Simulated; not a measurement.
The numbers below are computed, except where a source is named.
A nucleus of charge 86.6 with 86 electrons, 86 electrons, occupied as [Rn]. Level of theory: scalar-relativistic Kohn-Sham, LDA (Slater exchange, Perdew-Wang correlation), spin-polarised, spherical densities, point nucleus (a radial shooting solver on a logarithmic mesh with Libxc functionals).

Normalised radial functions P(r) = r R(r), r in bohr:

r              5d
0.00123    0.0000
0.001667   0.0001
0.002241   0.0001
0.003037   0.0003
0.004083   0.0007
0.005534   0.0016
0.00744    0.0035
0.01008    0.0076
0.01367    0.0163
0.01837    0.0332
0.0249     0.0662
0.03348    0.1223
0.04537    0.2108
0.06149    0.3215
0.08267    0.4063
0.112      0.3779
0.1506     0.1484
0.2042    -0.2616
0.2767    -0.5802
0.372     -0.4622
0.5041     0.1502
0.6778     0.8339
0.9186     1.1226
1.235      0.9037
1.674      0.4791
2.268      0.1670
3.05       0.0377
4.133      0.0045
5.557      0.0003
7.532      0.0000

5d: eigenvalue -56.140 eV, 2 radial nodes at r = 0.170, 0.474 bohr, <r> = 1.05 bohr, 90 % of the charge inside 1.55 bohr.

The calculation behind this took 0.31 s of wall time on one thread (processor not recorded).
